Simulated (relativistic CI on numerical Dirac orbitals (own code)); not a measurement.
**Energy levels of Bk XCVI**

Method of calculation: Dirac-Coulomb-Breit CI, orbitals from a KLI potential per configuration, model QED, unscaled Slater integrals (own radial code, finite nucleus).

CI space: 1s², 1s2s, 1s2p, 1s3s, 1s3p, 1s3d, 1s4s, 1s4p, 1s4d, 1s4f, 1s5s, 1s5p, 1s5d, 1s5f, 1s5g, 1s6s, 1s6p, 1s6d, 2s². Levels of other configurations are missing.

```
No.  Configuration  Term  J  E (10³ cm⁻¹)    %  Next component (%)  Landé g  Lifetime (s)
  1            1s²    ¹S  0             0  100                                           
  2           1s2s    ³S  1        876532  100                        1.758      4.55e-15
  3           1s2p   ³P°  1        877714   67              33 ¹P°    1.090      2.65e-17
  4           1s2p   ³P°  0        878856  100                                           
  5           1s2s    ¹S  0        878936  100                                           
  6           1s2p   ³P°  2        923556  100                        1.353      2.06e-15
  7           1s2p   ¹P°  1        924103   67              33 ³P°    1.179      1.63e-17
  8           1s3s    ³S  1       1053562  100                        1.786      6.92e-16
  9           1s3p   ³P°  1       1053849   67              33 ¹P°    1.119      9.03e-17
 10           1s3p   ³P°  0       1054137  100                                   3.46e-16
 11           1s3s    ¹S  0       1054195  100                                   7.57e-16
 12           1s3p   ³P°  2       1067529  100                        1.381      6.79e-16
 13           1s3d    ³D  2       1067588   60               40 ¹D    0.980      1.45e-16
 14           1s3d    ³D  1       1067667  100                        0.558      1.52e-16
 15           1s3p   ¹P°  1       1067703   67              33 ³P°    1.225      5.18e-17
 16           1s3d    ³D  3       1070953  100                        1.245      1.83e-16
 17           1s3d    ¹D  2       1071001   60               40 ³D    1.099      1.73e-16
 18           1s4s    ³S  1       1113275  100                        1.796      1.10e-15
 19           1s4p   ³P°  1       1113386   67              33 ¹P°    1.129      2.14e-16
 20           1s4p   ³P°  0       1113498  100                                   6.11e-16
 21           1s4s    ¹S  0       1113527  100                                   1.17e-15
 22           1s4p   ³P°  2       1119073  100                        1.391      1.09e-15
 23           1s4d    ³D  2       1119099   60               40 ¹D    0.990      3.26e-16
 24           1s4d    ³D  1       1119133  100                        0.575      3.46e-16
 25           1s4p   ¹P°  1       1119147   67              33 ³P°    1.242      1.20e-16
 26           1s4f   ³F°  3       1120533   57              43 ¹F°    0.969      7.75e-16
 27           1s4d    ³D  3       1120534  100                        1.256      4.22e-16
 28           1s4f   ³F°  2       1120547  100                        0.712      7.76e-16
 29           1s4d    ¹D  2       1120555   60               40 ³D    1.113      3.90e-16
 30           1s4f   ³F°  4       1121209  100                        1.188      8.25e-16
 31           1s4f   ¹F°  3       1121219   57              43 ³F°    1.067      8.25e-16
 32           1s5s    ³S  1       1140033  100                        1.800      1.82e-15
 33           1s5p   ³P°  1       1140087   67              33 ¹P°    1.133      4.18e-16
 34           1s5p   ³P°  0       1140143  100                                   1.06e-15
 35           1s5s    ¹S  0       1140158  100                                   1.90e-15
 36           1s5p   ³P°  2       1142958  100                        1.396      1.80e-15
 37           1s5d    ³D  2       1142972   60               40 ¹D    0.995      6.19e-16
 38           1s5d    ³D  1       1142989  100                        0.583      6.58e-16
 39           1s5p   ¹P°  1       1142996   67              33 ³P°    1.250      2.31e-16
 40           1s5f   ³F°  3       1143707   57              43 ¹F°    0.974      1.47e-15
 41           1s5d    ³D  3       1143707  100                        1.261      8.08e-16
 42           1s5f   ³F°  2       1143714  100                        0.719      1.47e-15
 43           1s5d    ¹D  2       1143718   60               40 ³D    1.120      7.41e-16
 44           1s5g    ³G  4       1144054   55               45 ¹G    0.970      2.63e-15
 45           1s5f   ³F°  4       1144055  100                        1.193      1.57e-15
 46           1s5g    ³G  3       1144058  100                        0.787      2.63e-15
 47           1s5f   ¹F°  3       1144060   57              43 ³F°    1.073      1.57e-15
 48           1s5g    ³G  5       1144258  100                        1.153      2.70e-15
 49           1s5g    ¹G  4       1144261   55               45 ³G    1.050      2.70e-15
 50           1s6s    ³S  1       1154221  100                        1.803      2.90e-15
 51           1s6p   ³P°  1       1154252   67              33 ¹P°    1.135      7.25e-16
 52           1s6p   ³P°  0       1154283  100                                   1.72e-15
 53           1s6s    ¹S  0       1154292  100                                   3.00e-15
 54           1s6p   ³P°  2       1155893  100                        1.398      2.86e-15
 55           1s6d    ³D  2       1155901   60               40 ¹D    0.997      1.06e-15
 56           1s6d    ³D  1       1155911  100                        0.587      1.13e-15
 57           1s6p   ¹P°  1       1155915   67              33 ³P°    1.254      3.98e-16
 58           1s6d    ³D  3       1156326  100                        1.263      1.38e-15
 59           1s6d    ¹D  2       1156332   60               40 ³D    1.124      1.26e-15
```

Energies count from the lowest computed level; ° marks odd parity; lifetimes are radiative, by E1, M1, E2, M2 decay to levels of this space only; some are left blank where a channel outside the calculation adds to the decay or the decay crosses a small, uncertain gap.

The mean weight of the leading LS term, summed over parents, in these 59 levels is 85 %, and that of the leading jj configuration (from the same eigenvectors) 100 %, so jj coupling describes them better and the LS labels are nominal.

At this charge energies of transitions that change n are usually good to better than 1 %, and those within a shell (Δn = 0) to a few per cent.

LS names give the leading component of a level, which can be under half, so a name can repeat, a term be missing and a line seem to break the LS rules.

A run of the calculation behind this took 1.4 s of wall time on one thread (processor not recorded).
